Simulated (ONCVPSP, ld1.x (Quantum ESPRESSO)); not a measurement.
Hardness and transferability of assorted potentials

Generated with ld1.x 7.5 (TM, RRKJ, ultrasoft, PAW), atompaw 4.2 or ONCVPSP 4.0.1. The cutoff is in Ry: for ld1.x and atompaw files where the sum of valence levels is converged to 10 mRy in a Bessel basis, for ONCV files where the hardest occupied wave has 1 mHa per electron of residual kinetic energy. The error is the largest all-electron minus pseudo excitation energy over each file’s own four to seven test configurations (ionisations up to +4, promotions, holes and added fractions of an electron), all of which were solved. The labels leave out finer settings (local radius, basis sizes, second energies), which also bear on the numbers. Spin-polarised tests are not counted. The rows are a selection from randomly drawn settings: files with unsolved tests, undetermined cutoffs or missed reference levels are left out.

A true bound ghost makes a file unfit for plane-wave use even where its test errors are small: the radial tests pick states by their node count and pass the ghost by.

| element | potential | cutoff (Ry) | largest error (meV) | bound ghosts |
| --- | --- | --- | --- | --- |
| Be | ONCV, PBE, scalar-relativistic, rc 0.80/0.70 (sp), local smoothed, core correction no, reference 1s2 2s2, qcut 19/11.5, projectors 3/2 | 220 | +718 | none |
| F | ONCV, PBE, scalar-relativistic, rc 0.85/1.20/1.20 (spd), local s, core correction yes, reference 2s2 2p4.5, qcut 8.9/11.7/7.4, projectors 0/1/2 | 95 | +1260 | none |
| Ni | ONCV, PBE, scalar-relativistic, rc 1.45/0.95/1.20 (spd), local smoothed, core correction yes, reference 3s2 3p6 3d8 4s0.5, qcut 8.3/22.1/17, projectors 2/3/2 | 285 | +2.6 | p |
| Os | ONCV, PBEsol, scalar-relativistic, rc 1.65/1.25/1.65 (spd), local smoothed, core correction yes, reference 5s2 5p6 5d6 6s2, qcut 7.2/7.7/5.6, projectors 2/3/1 | 164 | -100 | p |
| Pb | ultrasoft, PBE, scalar-relativistic, rc 1.98/2.24/1.26 (spd), local smoothed, core correction yes, reference 5d10 6s2 6p1.5 | 70 | -75 | none |
| Fr | ONCV, LDA (Perdew-Zunger), scalar-relativistic, rc 3.05/2.55/2.55 (spd), local smoothed, core correction yes, reference 6s2 6p6, qcut 3.4/3.5/3.8, projectors 2/2/2 | 7 | +1.5 | none |
| Cm | ONCV, PBEsol, scalar-relativistic, rc 2.00/2.65/1.05/1.50 (spdf), local smoothed, core correction no, reference 5d10 5f7 6s2 6p6 6d1.5 7s1.5, qcut 5.9/5/12.9/12.6, projectors 2/1/2/2 | 112 | -11 | s, p |
| Bk | ONCV, PBE, scalar-relativistic, rc 2.20/2.60/3.55/1.20 (spdf), local f, core correction yes, reference 5f8 6s2 6p6 6d1 7s2, qcut 5.6/4.2/3.5/12.2, projectors 2/2/3/0 | 128 | -91 | s, p |

Problem. Fill in the row for Fm: ONCV, revPBE, scalar-relativistic, rc 2.20/2.70/2.95/1.20 (spdf), local smoothed, core correction yes, reference 5f12 6s2 6p6 7s1, qcut 4.3/4.4/3.7/12.6, projectors 2/2/3/2.

Solution. cutoff 143 Ry, largest error +60 meV, bound ghosts: s, p, d.

Problem. Fill in the row for Kr: ONCV, PBE, fully relativistic, rc 1.00/0.75/0.85/0.85 (spdf), local smoothed, core correction no, reference 3s2 3p6 3d10 4s2 4p6, qcut 14.3/21.7/15.3/14.1, projectors 2/2/2/2.

Solution. cutoff 246 Ry, largest error +16 meV, bound ghosts: none.

Cost: 10 timed runs behind this needed 2.5 to 13 s of wall time each (median 6.8 s), on one thread (processor not recorded).
